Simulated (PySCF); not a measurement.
Electron correlation in Ac⁵⁹⁺ (actinium, charge +59)

Starting occupation: [Ar] 3d10 4s2. All numbers are calculated (PySCF 2.14, X2C-1e with screened-nucleus spin-orbit coupling, Gaussian nucleus, in an even-tempered Gaussian basis (16 s from 10 bohr⁻², ratio 2.8; 13 p from 13 bohr⁻², ratio 2.8; 8 d from 24 bohr⁻², ratio 2.8; 4 f from 53 bohr⁻², ratio 3)). Frozen: [Ne]; 20 electrons correlated; the 72 highest virtual spinors left out.

MP2 pair energies summed by pair of shells (mhartree):

```tsv
pair	energy	share (%)
3d3/2-3d5/2	-188.79	22.0
3d5/2-3d5/2	-133.37	15.5
3d5/2-3p3/2	-67.50	7.9
4s1/2-4s1/2	-60.42	7.0
3d3/2-3d3/2	-57.74	6.7
3d5/2-4s1/2	-55.33	6.5
3d3/2-3p3/2	-46.14	5.4
3d3/2-4s1/2	-35.55	4.1
3d5/2-3p1/2	-32.69	3.8
3p1/2-3p3/2	-27.73	3.2
3p3/2-3p3/2	-26.48	3.1
3d5/2-3s1/2	-24.19	2.8
3d3/2-3p1/2	-21.63	2.5
3p3/2-4s1/2	-20.79	2.4
3d3/2-3s1/2	-16.64	1.9
3p3/2-3s1/2	-13.15	1.5
3p1/2-4s1/2	-7.57	0.9
3p1/2-3s1/2	-7.45	0.9
3p1/2-3p1/2	-6.73	0.8
3s1/2-3s1/2	-3.92	0.5
3s1/2-4s1/2	-3.88	0.5
```

Total MP2 correlation energy: -857.68 mhartree.

MP2 falls well short for the outer s pair, which is nearly degenerate with np².

At this charge the one-electron X2C treatment keeps the bare 1/r₁₂, with no two-electron picture change or Breit term. The effect here is smaller than on the frozen 1s shell.
